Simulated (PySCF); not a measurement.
CH₄BrFOSi. Atoms are numbered in the order given.

```xyz
9

Si    -0.4553     0.3377     0.4835
F     -0.6323     1.8765     0.0221
Br     1.5169    -0.3748    -0.1567
O     -1.5722    -0.5930    -0.2642
C     -2.9693    -0.4599    -0.1549
H     -0.5707     0.3107     1.9577
H     -3.3182     0.4909    -0.5910
H     -3.3057    -0.5089     0.8959
H     -3.4388    -1.2880    -0.7042
```
Charge 0, spin multiplicity 1.

Coordinates come from a PBE0-D3(BJ)/def2-SVP optimisation. The structure was generated by enumeration, and PubChem lists no compound with its InChIKey, so it may never have been made. The values are those of a single conformer.

Method: M06-2X/def2-TZVP run with PySCF.

ESP charges are fitted to the potential on shells at 1.4 to 2.0 van der Waals radii. Atomic charges (e):

| atom | ESP fit | meta-Löwdin | IAO | Mulliken |
|---|---|---|---|---|
| Si1 | 0.28 | 1.27 | 1.39 | [?] |
| F2 | -0.18 | -0.52 | -0.55 | [?] |
| Br3 | -0.08 | -0.25 | -0.25 | -0.20 |
| O4 | -0.20 | -0.63 | -0.66 | -0.34 |
| C5 | -0.25 | -0.10 | -0.19 | -0.25 |
| H6 | 0.02 | -0.12 | -0.17 | [?] |
| H7 | 0.15 | 0.11 | 0.14 | 0.15 |
| H8 | 0.13 | 0.10 | 0.13 | 0.14 |
| H9 | 0.13 | 0.13 | 0.16 | 0.15 |

Fill in the missing entries. (An estimate is asked for; the answer gives what the named calculation found.)


- Si1, Mulliken: 0.69
- F2, Mulliken: -0.33
- H6, Mulliken: -0.01

Give the Mayer and Wiberg (Löwdin basis) orders of the bonds. (The exact figures need the calculation; the answer reports its results.)


| bond | Mayer | Wiberg |
|---|---|---|
| Si1–F2 | 1.08 | 1.69 |
| Si1–Br3 | 1.20 | 1.83 |
| Si1–O4 | 1.22 | 1.60 |
| O4–C5 | 0.90 | 1.51 |
| Si1–H6 | 0.95 | 0.92 |
| C5–H7 | 0.97 | 0.94 |
| C5–H8 | 0.97 | 0.94 |
| C5–H9 | 0.97 | 0.94 |
